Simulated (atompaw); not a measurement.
Plane-wave convergence, PAW (atompaw) potential for plutonium

```json
{
 "Element": "Pu (Z = 94)",
 "Generator": "atompaw 4.2.0.5",
 "Type": "PAW",
 "Functional": "LDA (PW92)",
 "Relativity": "scalar-relativistic",
 "Frozen core": "[Xe] 4f14 5d10",
 "Valence charge": "16",
 "Reference configuration": "5f6 6s2 6p6 6d0 7s1 7p1",
 "Partial waves": "6s (bound); 7s (bound); 6p (bound); 7p (bound); 6d (bound, empty); 6d channel at 2.3 Ry; 5f (bound); 5f channel at 0.45 Ry",
 "Local potential": "troulliermartins scheme with l = 4 at 0.5 Ry, radius 2.35 bohr",
 "Core correction": "smooth core density matched at 2.90 bohr",
 "Augmentation charge": "besselshape compensation charge, radius 2.15 bohr; PAW radius 3.00 bohr; waves and projectors: bloechl"
}
```

The pseudo-atom Hamiltonian at the reference potential is diagonalised in spherical Bessel functions j_l(qr) that vanish at 20 bohr, with q² up to the cutoff. All-electron valence levels (Ry): 6s -3.7353, 7s -0.3686, 6p -1.7711, 7p -0.1287, 6d -0.1945, 5f -0.2679.

**Question.** How do the lowest levels (Ry) of each channel move with the cutoff, and are there ghosts?

**Answer.**

```
cutoff (Ry)     s #1     s #2     s #3     p #1     p #2     d #1    d #2     f #1    f #2  Σ f·Δε (mRy)
          8  -3.2213  -0.3641  -0.0349  -0.9738  -0.0990  -0.0931  0.0363   0.0667  0.1622        7853.5
         15  -3.7083  -0.3675  -0.0356  -1.6889  -0.1261  -0.1587  0.0244  -0.0434  0.0702        1898.1
         25  -3.7232  -0.3684  -0.0361  -1.7690  -0.1286  -0.1927  0.0206  -0.2265  0.0685         285.2
         35  -3.7325  -0.3685  -0.0361  -1.7698  -0.1286  -0.1945  0.0205  -0.2645  0.0684          33.7
         50  -3.7352  -0.3686  -0.0361  -1.7710  -0.1287  -0.1945  0.0205  -0.2678  0.0684           1.2
         70  -3.7353  -0.3686  -0.0361  -1.7711  -0.1287  -0.1945  0.0205  -0.2678  0.0684           0.1
        400  -3.7353  -0.3686  -0.0361  -1.7711  -0.1287  -0.1945  0.0205  -0.2679  0.0684           0.0
```

Result: no extra level below or beside the all-electron valence levels (s, p, d, f tested); 10 mRy is reached at 45 Ry and 1 mRy at 55 Ry.

Time and hardware: the atompaw run behind this took 49 s on one thread (processor not recorded).
